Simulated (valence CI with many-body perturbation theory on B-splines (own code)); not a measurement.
**E1 line list for Pa60+**

Method: relativistic CI+MBPT: three valence electrons over a frozen Dirac-Fock core [Ar] 3d10, a basis of 11 s, 11 p, 10 d, 8 f, 5 g, 2 h functions for each j, with the one-electron correlation potential Σ1, the two-electron term Σ2, the three-electron term Σ3, Breit, model QED; selected CI, second order for the rest, scaled by the run's own slope (own B-spline code, finite nucleus).

The last digits are not significant, and no measured levels were compared; by estimate large intervals hold to a few tenths of a per cent, small ones and those within an open d or f shell to about a per cent.

Lines 1 to 50 of 555 in falling wavelength, among levels below 1535.5 eV, chosen from the strongest by gf and those to the six lowest levels. Wavelengths and rates use the calculated energies. Electric multipoles are in the length gauge, E1 and E2 with the static RPA response of the core. Weak lines are less certain than strong ones. Lines between different terms over intervals too small for the method are left out, as are lines whose strength nearly cancels. Where a level lies close to another of its J and parity, the split of strength between their lines is uncertain.

Levels are named by their leading jj configuration (3d3/2^4 stands for four electrons in 3d with j = 3/2), which in mixed levels can hold well under half, so a name can repeat and another be missing. Letters in brackets count levels of one name in rising energy.

```
λ vac (nm)                          Upper                       Lower   A (s⁻¹)  S (a.u.)
     9.898     (4s 4p1/2 4p3/2) J=3/2 [a]          (4s^2 4p3/2) J=3/2  4.96e+09  9.50e-03
     9.602      (4p1/2 4p3/2 4f5/2) J=9/2  (4s 4p3/2 4f5/2) J=7/2 [b]  1.97e+10  8.62e-02
     9.563      (4p1/2 4d3/2 4d5/2) J=9/2  (4s 4d3/2 4d5/2) J=7/2 [b]  1.79e+10  7.73e-02
     9.355  (4p1/2 4p3/2 4d5/2) J=7/2 [b]  (4s 4p3/2 4d5/2) J=5/2 [b]  2.51e+10  8.13e-02
     9.278     (4p1/2 4p3/2 4f7/2) J=11/2  (4s 4p3/2 4f7/2) J=9/2 [c]  3.29e+10  1.55e-01
     9.222          (4p1/2 4d5/2^2) J=9/2          (4s 4d5/2^2) J=7/2  3.32e+10  1.28e-01
     9.164  (4p1/2 4p3/2 4f7/2) J=9/2 [b]  (4s 4p3/2 4f7/2) J=7/2 [b]  2.58e+10  9.79e-02
     9.156         (4s 4p1/2 4f5/2) J=7/2          (4s^2 4f5/2) J=5/2  3.61e+10  1.09e-01
     9.118         (4s 4p1/2 4d5/2) J=7/2          (4s^2 4d5/2) J=5/2  3.38e+10  1.01e-01
     9.045         (4s 4p1/2 4p3/2) J=5/2          (4s^2 4p3/2) J=3/2  2.88e+10  6.32e-02
     9.016      (4p1/2 4d3/2 4d5/2) J=9/2      (4s 4d3/2 4d5/2) J=9/2  2.01e+10  7.27e-02
     9.005         (4s 4p1/2 4f7/2) J=9/2          (4s^2 4f7/2) J=7/2  4.36e+10  1.57e-01
     8.953          (4p1/2 4d5/2^2) J=5/2          (4s 4d5/2^2) J=3/2  3.26e+10  6.93e-02
     8.798     (4s 4p1/2 4f7/2) J=7/2 [b]          (4s^2 4f7/2) J=7/2  3.55e+10  9.54e-02
     8.764     (4s 4p1/2 4f5/2) J=5/2 [b]          (4s^2 4f5/2) J=5/2  3.47e+10  6.91e-02
     8.682         (4s 4p1/2 4f7/2) J=5/2          (4s^2 4f7/2) J=7/2  4.10e+10  7.95e-02
     8.639          (4p1/2^2 4p3/2) J=3/2  (4s 4p1/2 4p3/2) J=3/2 [b]  3.17e+10  4.04e-02
     8.611     (4s 4p1/2 4d5/2) J=5/2 [b]          (4s^2 4d5/2) J=5/2  3.30e+10  6.24e-02
     8.585             (4s 4p1/2^2) J=1/2          (4s^2 4p1/2) J=1/2  6.72e+10  4.20e-02
     8.576  (4p1/2 4p3/2 4d5/2) J=5/2 [a]  (4s 4p3/2 4d5/2) J=3/2 [a]  3.21e+10  6.01e-02
     8.547      (4p1/2 4p3/2 4d3/2) J=7/2      (4s 4p3/2 4d3/2) J=7/2  2.95e+10  7.28e-02
     8.532          (4p1/2^2 4d5/2) J=5/2      (4s 4p1/2 4d5/2) J=3/2  3.69e+10  6.79e-02
     8.480          (4p1/2 4d5/2^2) J=3/2          (4s 4d5/2^2) J=5/2  5.76e+10  6.94e-02
     8.467          (4p1/2 4d5/2^2) J=5/2          (4s 4d5/2^2) J=5/2  3.55e+10  6.38e-02
     8.411  (4p1/2 4p3/2 4f5/2) J=7/2 [a]  (4s 4p3/2 4f5/2) J=7/2 [a]  2.83e+10  6.64e-02
     8.402          (4p1/2^2 4d5/2) J=5/2  (4s 4p1/2 4d5/2) J=5/2 [b]  4.51e+10  7.93e-02
     8.347          (4p1/2^2 4f5/2) J=5/2      (4s 4p1/2 4f5/2) J=3/2  4.69e+10  8.07e-02
     8.329          (4p1/2 4d3/2^2) J=3/2          (4s 4d3/2^2) J=5/2  5.76e+10  6.57e-02
     8.308          (4p1/2 4d5/2^2) J=9/2          (4s 4d5/2^2) J=9/2  3.26e+10  9.22e-02
     8.304          (4p1/2^2 4f5/2) J=5/2  (4s 4p1/2 4f5/2) J=5/2 [b]  5.73e+10  9.72e-02
     8.289          (4p1/2^2 4f7/2) J=7/2      (4s 4p1/2 4f7/2) J=5/2  6.13e+10  1.38e-01
     8.276          (4p1/2 4d5/2^2) J=7/2          (4s 4d5/2^2) J=9/2  6.19e+10  1.39e-01
     8.262      (4p1/2 4p3/2 4f5/2) J=9/2  (4s 4p3/2 4f7/2) J=9/2 [a]  2.83e+10  7.88e-02
     8.238  (4p1/2 4p3/2 4f7/2) J=5/2 [b]      (4s 4p3/2 4f7/2) J=3/2  5.38e+10  8.91e-02
     8.193  (4p1/2 4p3/2 4d5/2) J=3/2 [a]  (4s 4p3/2 4d5/2) J=5/2 [a]  6.39e+10  6.93e-02
     8.186          (4p1/2^2 4f7/2) J=7/2  (4s 4p1/2 4f7/2) J=7/2 [b]  6.45e+10  1.40e-01
     8.115     (4s 4p1/2 4p3/2) J=3/2 [b]          (4s^2 4p3/2) J=3/2  4.40e+10  4.65e-02
     8.101  (4p1/2 4p3/2 4d5/2) J=5/2 [a]  (4s 4p3/2 4d5/2) J=5/2 [a]  3.91e+10  6.16e-02
     8.092  (4p1/2 4p3/2 4f7/2) J=9/2 [b]  (4s 4p3/2 4f7/2) J=9/2 [b]  2.96e+10  7.75e-02
     8.082             (4s^2 4p3/2) J=3/2          (4s 4p1/2^2) J=1/2  1.82e+08  1.90e-04
     8.040  (4p1/2 4p3/2 4f5/2) J=7/2 [b]  (4s 4p3/2 4f7/2) J=9/2 [b]  5.94e+10  1.22e-01
     8.014          (4p1/2^2 4f7/2) J=7/2      (4s 4p1/2 4f7/2) J=9/2  9.12e+10  1.85e-01
     7.987         (4s 4p1/2 4p3/2) J=1/2          (4s^2 4p3/2) J=3/2  5.23e+10  2.63e-02
     7.987  (4p1/2 4p3/2 4f7/2) J=7/2 [a]  (4s 4p3/2 4f7/2) J=9/2 [a]  6.66e+10  1.34e-01
     7.980          (4p1/2^2 4f5/2) J=5/2      (4s 4p1/2 4f5/2) J=7/2  9.52e+10  1.43e-01
     7.977          (4p1/2^2 4d3/2) J=3/2      (4s 4p1/2 4d3/2) J=5/2  1.03e+11  1.04e-01
     7.973  (4p1/2 4p3/2 4f7/2) J=5/2 [a]  (4s 4p3/2 4f7/2) J=7/2 [a]  4.58e+10  6.87e-02
     7.972  (4p1/2 4p3/2 4f7/2) J=9/2 [a]     (4s 4p3/2 4f7/2) J=11/2  7.01e+10  1.75e-01
     7.970          (4p1/2^2 4d5/2) J=5/2      (4s 4p1/2 4d5/2) J=7/2  9.37e+10  1.41e-01
     7.966  (4p1/2 4d3/2 4d5/2) J=7/2 [b]      (4s 4d3/2 4d5/2) J=9/2  6.42e+10  1.28e-01
```

Cost: the calculation behind this took 1.7 min of wall time on one thread of Arm Neoverse V1. The host was shared with other jobs, which can slow a run.
